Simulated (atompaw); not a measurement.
**How hard is this holmium PAW (atompaw) potential?**

holmium, PAW, made with atompaw 4.2.0.5 (PBE, scalar-relativistic). Core [Kr] 4d10, reference 4f10 5s2 5p6 5d1 6s2 6p0. Waves: 5s (bound): rc 2.05 bohr; 6s (bound): rc 2.95 bohr; 5p (bound): rc 1.75 bohr; 6p (bound, empty): rc 2.35 bohr; 5d (bound): rc 2.95 bohr; 5d channel at 0.25 Ry: rc 2.95 bohr; 4f (bound): rc 1.00 bohr; 4f channel at 2.05 Ry: rc 1.00 bohr. Local part: troulliermartins scheme with l = 4 at 0 Ry, radius 2.30 bohr. Core correction: smooth core density matched at 2.50 bohr. Augmentation charge: sinc compensation charge, radius 2.65 bohr; PAW radius 2.95 bohr; waves and projectors: custom rrkj gramschmidtortho.

The pseudo-atom Hamiltonian at the reference potential is diagonalised in spherical Bessel functions j_l(qr) that vanish at 20 bohr, with q² up to the cutoff. All-electron valence levels (Ry): 5s -3.9990, 6s -0.3188, 5p -2.1413, 6p -0.0979, 5d -0.1616, 4f -0.6878.

Problem. How do the lowest levels (Ry) of each channel move with the cutoff, and are there ghosts?

Solution.

```
cutoff (Ry)     s #1     s #2     p #1     p #2    p #3     d #1    d #2     f #1  Σ f·Δε (mRy)
          8  -3.9418  -0.3188  -2.0131  -0.0703  0.0544  -0.1532  0.0499   0.0970        8738.8
         25  -3.9989  -0.3188  -2.1407  -0.0977  0.0449  -0.1616  0.0492   0.0970        7850.6
         50  -3.9990  -0.3188  -2.1413  -0.0979  0.0449  -0.1616  0.0492   0.0970        7846.6
        100  -3.9990  -0.3188  -2.1413  -0.0979  0.0449  -0.1616  0.0492  -0.5936         940.9
        180  -3.9990  -0.3188  -2.1414  -0.0979  0.0449  -0.1616  0.0492  -0.6857          19.8
        400  -3.9990  -0.3188  -2.1414  -0.0979  0.0449  -0.1616  0.0492  -0.6876           0.0
```

Result: no extra level below or beside the all-electron valence levels (s, p, d, f tested); 10 mRy is reached at 200 Ry and 1 mRy at 300 Ry.

The atompaw run behind this took 12 s of wall time on one thread (processor not recorded).
